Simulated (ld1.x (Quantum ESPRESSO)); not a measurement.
**Pseudopotential generation for silicon: ultrasoft, PBEsol, scalar-relativistic.**

ld1.x (Quantum ESPRESSO) 7.5 was run on this input:

```
&input
   title='Si', zed=14., rel=1, dft='PBESOL', iswitch=3,
   config='[Ne] 3s2 3p2 3d-2',
   nld=3, rlderiv=2.45, eminld=-3.0, emaxld=5.0, deld=0.02
 /
 &inputp
   pseudotype=3, tm=.true., lloc=2,
   nlcc=.false.,
   file_pseudopw='Si.UPF', file_wfcaegen='ae.wfc', file_wfcncgen='nc.wfc', file_beta='beta', file_chi='chi', file_wfcusgen='us.wfc'
 /
5
3S  1  0   2.00   0.00  1.55  2.05  0.0
3S  1  0   0.00  -0.20  1.55  2.05  0.0
3P  2  1   2.00   0.00  1.50  1.80  0.0
3P  2  1   0.00   1.95  1.50  1.80  0.0
3D  3  2  -2.00  -0.20  2.25  2.25  0.0
 &test
   configts(1)='3s2 3p2'
 /
```

Command:

```bash
ld1.x < Si.in > Si.out
```

The program printed (shortened: banner, matrices, multipoles, cross overlaps and the repeated all-electron block are left out):

```
Program LD1 v.7.5
     --------------------------- All-electron run ----------------------------

     Si
     scalar relativistic calculation

     atomic number is 14.00
     dft =PBESOL   lsd =0 sic =0 latt =0  beta=0.20 tr2=1.0E-14
     Exchange-correlation= PBESOL
                           (   1   4  10   8   0   0   0)
     mesh =1141 r(mesh) = 100.57892 a.u. xmin = -7.00 dx = 0.01250
     1 Ry =  13.60569312 eV, c = 137.03599908

     n l     nl                  e(Ry)          e(Ha)          e(eV)
     1 0     1S 1( 2.00)      -130.9990       -65.4995     -1782.3324
     2 0     2S 1( 2.00)       -10.2257        -5.1129      -139.1279
     2 1     2P 1( 6.00)        -7.0136        -3.5068       -95.4248
     3 0     3S 1( 2.00)        -0.7915        -0.3957       -10.7685
     3 1     3P 1( 2.00)        -0.2982        -0.1491        -4.0571

     final scf error:  6.2E-15 reached in  20 iterations

     Etot =    -578.597829 Ry,    -289.298915 Ha,   -7872.224505 eV

     Ekin =     579.894884 Ry,     289.947442 Ha,    7889.871831 eV
     Encl =   -1382.421929 Ry,    -691.210964 Ha,  -18808.808532 eV
     Eh   =     264.113140 Ry,     132.056570 Ha,    3593.442338 eV
     Exc  =     -40.183924 Ry,     -20.091962 Ha,    -546.730142 eV

     normalization and overlap integrals

     s(1S/1S) =  1.000000  <r> =   0.1114  <r2> =    0.0167  r(max) =   0.0723
     s(2S/2S) =  1.000000  <r> =   0.5688  <r2> =    0.3868  r(max) =   0.4543
     s(2P/2P) =  1.000000  <r> =   0.5380  <r2> =    0.3655  r(max) =   0.3861
     s(3S/3S) =  1.000000  <r> =   2.1657  <r2> =    5.4671  r(max) =   1.7967
     s(3P/3P) =  1.000000  <r> =   2.7905  <r2> =    9.3722  r(max) =   2.1672

     ------------------------ End of All-electron run ------------------------

     --------------------- Generating US pseudopotential ---------------------

      Generating local pot.: lloc=2, matching radius rcloc =   2.2500

      Wfc   3S  rcut= 1.546  Using Troullier-Martins method
      Wfc-us  3S rcutus= 2.036  Estimated cut-off energy=    11.14 Ry

      Wfc   3S  rcut= 1.546  Using Troullier-Martins method
      Wfc-us  3S rcutus= 2.036  Estimated cut-off energy=    12.39 Ry

      Wfc   3P  rcut= 1.508  Using Troullier-Martins method
      Wfc-us  3P rcutus= 1.797  Estimated cut-off energy=    22.53 Ry

      Wfc   3P  rcut= 1.508  Using Troullier-Martins method
      Wfc-us  3P rcutus= 1.797  Estimated cut-off energy=    27.02 Ry

     ------------------- End of pseudopotential generation -------------------

     Computing logarithmic derivative in   2.44052
     Message from routine run_pseudo:
     Warning: convergence not achieved
     Computing logarithmic derivative in   2.44052
     Computing the partial wave expansion
     R is outside the sphere for l=    0 j= 0.00
     R is outside the sphere for l=    0 j= 0.00
     R is outside the sphere for l=    1 j= 0.00
     R is outside the sphere for l=    1 j= 0.00
       no projector for channel:   2

     ---------------------- Testing the pseudopotential ----------------------

     Si
     scalar relativistic calculation

     atomic number is 14.00   valence charge is  4.00
     dft =PBESOL   lsd =0 sic =0 latt =0  beta=0.20 tr2=1.0E-14
     mesh =1141 r(mesh) = 100.57892 xmin = -7.00 dx = 0.01250

     n l     nl             e AE (Ry)        e PS (Ry)    De AE-PS (Ry)
     1 0     3S   1( 2.00)       -0.79147       -0.79147        0.00000
     2 1     3P   1( 2.00)       -0.29819       -0.29819        0.00000

     eps = 1.2E-11  iter =201

     Etot =    -578.597829 Ry,    -289.298915 Ha,   -7872.224505 eV
     Etotps =    -7.469551 Ry,      -3.734776 Ha,    -101.628419 eV

     Ekin =       2.687853 Ry,       1.343926 Ha,      36.570101 eV
     Encl =     -15.801712 Ry,      -7.900856 Ha,    -214.993249 eV
     Ehrt =       5.867976 Ry,       2.933988 Ha,      79.837886 eV
     Ecxc =      -1.932616 Ry,      -0.966308 Ha,     -26.294583 eV
     Epseu=       1.708948 Ry,       0.854474 Ha,      23.251426 eV

     ---------------------- End of pseudopotential test ----------------------
```

The ghost test of this file was not conclusive. Its overlap operator is not positive definite in a basis up to 400 Ry (lowest eigenvalue p -0.0004), so the file is unfit for use: the generalised eigenproblem breaks down once the basis is large enough, and its test numbers describe a broken file.

Generation and configuration tests took about 4.7 s on one core of a shared server CPU.

Transferability test of the new file with ld1.x, input:

```
&input
   title='Si', zed=14., rel=1, dft='PBESOL', iswitch=2,
   config='[Ne] 3s2 3p2 3d-2'
 /
 &test
   file_pseudo='Si.UPF', nconf=8,
   configts(1)='3s2 3p2',
   configts(2)='3s2 3p1',
   configts(3)='3s2 3p0',
   configts(4)='3s1 3p0',
   configts(5)='3s2 3p2.3',
   configts(6)='3s2 3p1.5',
   configts(7)='3s1 3p2',
   configts(8)='3s1 3p3'
 /
```

```bash
ld1.x < Si.test.in > Si.test.out
```

Pseudopotential blocks of its output, shortened (energy terms left out; the distinct warnings before each block abridged to one line each):

```
     Warning: convergence not achieved
     ---------------------- Testing the pseudopotential ----------------------

     n l     nl             e AE (Ry)        e PS (Ry)    De AE-PS (Ry)
     1 0     3S   1( 2.00)       -0.79147       -0.79147        0.00000
     2 1     3P   1( 2.00)       -0.29819       -0.29819        0.00000

     eps = 4.8E-11  iter =201

     Etot =    -578.597829 Ry,    -289.298915 Ha,   -7872.224505 eV
     Etotps =    -7.469551 Ry,      -3.734776 Ha,    -101.628419 eV

     ---------------------- End of pseudopotential test ----------------------

          Warning: convergence not achieved
     ---------------------- Testing the pseudopotential ----------------------

     n l     nl             e AE (Ry)        e PS (Ry)    De AE-PS (Ry)
     1 0     3S   1( 2.00)       -1.39551       -1.39538       -0.00012
     2 1     3P   1( 1.00)       -0.85454       -0.85449       -0.00006

     eps = 4.5E-11  iter =201

     Etot =    -578.030952 Ry,    -289.015476 Ha,   -7864.511746 eV
     Etotps =    -6.902651 Ry,      -3.451326 Ha,     -93.915354 eV
     dEtot_ae =       0.566877 Ry
     dEtot_ps =       0.566900 Ry,   Delta E=      -0.000023 Ry

     ---------------------- End of pseudopotential test ----------------------

          Warning: convergence not achieved
     ---------------------- Testing the pseudopotential ----------------------

     n l     nl             e AE (Ry)        e PS (Ry)    De AE-PS (Ry)
     1 0     3S   1( 2.00)       -2.09391       -2.09274       -0.00117
     2 1     3P   1( 0.00)       -1.50483       -1.50413       -0.00070

     eps = 2.1E-11  iter =201

     Etot =    -576.857661 Ry,    -288.428831 Ha,   -7848.548313 eV
     Etotps =    -5.729603 Ry,      -2.864801 Ha,     -77.955219 eV
     dEtot_ae =       1.740168 Ry
     dEtot_ps =       1.739948 Ry,   Delta E=       0.000220 Ry

     ---------------------- End of pseudopotential test ----------------------

          Warning: convergence not achieved
     ---------------------- Testing the pseudopotential ----------------------

     n l     nl             e AE (Ry)        e PS (Ry)    De AE-PS (Ry)
     1 0     3S   1( 1.00)       -2.89271       -2.88350       -0.00920  !
     2 1     3P   1( 0.00)       -2.25619       -2.25041       -0.00578  !

     eps = 4.8E-12  iter =201

     Etot =    -574.366136 Ry,    -287.183068 Ha,   -7814.649383 eV
     Etotps =    -3.242104 Ry,      -1.621052 Ha,     -44.111069 eV
     dEtot_ae =       4.231693 Ry
     dEtot_ps =       4.227447 Ry,   Delta E=       0.004246 Ry

     ---------------------- End of pseudopotential test ----------------------

          Warning: convergence not achieved
     ---------------------- Testing the pseudopotential ----------------------

     n l     nl             e AE (Ry)        e PS (Ry)    De AE-PS (Ry)
     1 0     3S   1( 2.00)       -0.63651       -0.63651       -0.00001
     2 1     3P   1( 2.30)       -0.15663       -0.15662       -0.00001

     eps = 4.2E-11  iter =201

     Etot =    -578.665689 Ry,    -289.332845 Ha,   -7873.147788 eV
     Etotps =    -7.537414 Ry,      -3.768707 Ha,    -102.551741 eV
     dEtot_ae =      -0.067860 Ry
     dEtot_ps =      -0.067863 Ry,   Delta E=       0.000003 Ry

     ---------------------- End of pseudopotential test ----------------------

          Warning: convergence not achieved
     ---------------------- Testing the pseudopotential ----------------------

     n l     nl             e AE (Ry)        e PS (Ry)    De AE-PS (Ry)
     1 0     3S   1( 2.00)       -1.07904       -1.07903       -0.00001
     2 1     3P   1( 1.50)       -0.56219       -0.56220        0.00001

     eps = 1.0E-11  iter =201

     Etot =    -578.384058 Ry,    -289.192029 Ha,   -7869.315998 eV
     Etotps =    -7.255766 Ry,      -3.627883 Ha,     -98.719727 eV
     dEtot_ae =       0.213771 Ry
     dEtot_ps =       0.213785 Ry,   Delta E=      -0.000014 Ry

     ---------------------- End of pseudopotential test ----------------------

          Warning: convergence not achieved
     ---------------------- Testing the pseudopotential ----------------------

     n l     nl             e AE (Ry)        e PS (Ry)    De AE-PS (Ry)
     1 0     3S   1( 1.00)       -1.44883       -1.44763       -0.00120
     2 1     3P   1( 2.00)       -0.90079       -0.90039       -0.00041

     eps = 5.6E-12  iter =201

     Etot =    -577.486398 Ry,    -288.743199 Ha,   -7857.102712 eV
     Etotps =    -6.358552 Ry,      -3.179276 Ha,     -86.512507 eV
     dEtot_ae =       1.111431 Ry
     dEtot_ps =       1.110999 Ry,   Delta E=       0.000432 Ry

     ---------------------- End of pseudopotential test ----------------------

          Warning: convergence not achieved
     ---------------------- Testing the pseudopotential ----------------------

     n l     nl             e AE (Ry)        e PS (Ry)    De AE-PS (Ry)
     1 0     3S   1( 1.00)       -0.84646       -0.84590       -0.00056
     2 1     3P   1( 3.00)       -0.34141       -0.34130       -0.00011

     eps = 7.5E-12  iter =201

     Etot =    -578.098533 Ry,    -289.049266 Ha,   -7865.431232 eV
     Etotps =    -6.970484 Ry,      -3.485242 Ha,     -94.838261 eV
     dEtot_ae =       0.499296 Ry
     dEtot_ps =       0.499067 Ry,   Delta E=       0.000229 Ry

     ---------------------- End of pseudopotential test ----------------------
```
